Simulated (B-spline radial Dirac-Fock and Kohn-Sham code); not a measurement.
Bk⁷⁷⁺: K-LL lines in intermediate coupling

System: the Bk⁷⁷⁺ ion in the configuration [Ar] 3d2.

Level of theory: relaxed Dirac-Fock hole states (ΔSCF) with Breit and QED corrections and a finite nucleus; a radial atomic solver. The two-hole levels come from diagonalising the Coulomb interaction among the jj configurations; intensities are independent-particle Coulomb rates. Kinetic energies are from the vacuum level. Correlation energy is missing from these numbers. Open outer shells are spectators and are not coupled to the holes. The rates lack the Breit term, which in heavy atoms raises K-L1L1 and K-L1L2. Labels follow the leading weight; the literature often keeps the label of the LS limit.

```csv
kinetic energy (eV),J,leading jj holes (weight),leading LS term (weight),intensity (%)
74226.3,0,L1L1 (1.00),¹S0 (1.00),17.0
75060.3,1,L1L2 (1.00),³P1 (0.65),24.9
75118.5,0,L1L2 (1.00),³P0 (1.00),4.8
75781.4,0,L2L2 (1.00),³P0 (0.66),2.3
80059.4,1,L1L3 (1.00),¹P1 (0.65),10.1
80178.2,2,L1L3 (1.00),³P2 (1.00),3.2
80885.1,2,L2L3 (1.00),¹D2 (0.67),28.9
80919.2,1,L2L3 (1.00),³P1 (1.00),0.2
85880.6,0,L3L3 (1.00),¹S0 (0.66),0.7
85951.7,2,L3L3 (1.00),³P2 (0.67),7.8
```

The strongest line, by its leading LS label ¹D2, lies at 80885.1 eV. The mean weight of the leading component is 1.00 in jj and 0.80 in LS coupling, so jj labels describe these levels better.

Values without a named source are computed, but for edge energies of neutral atoms, which are taken from tables.
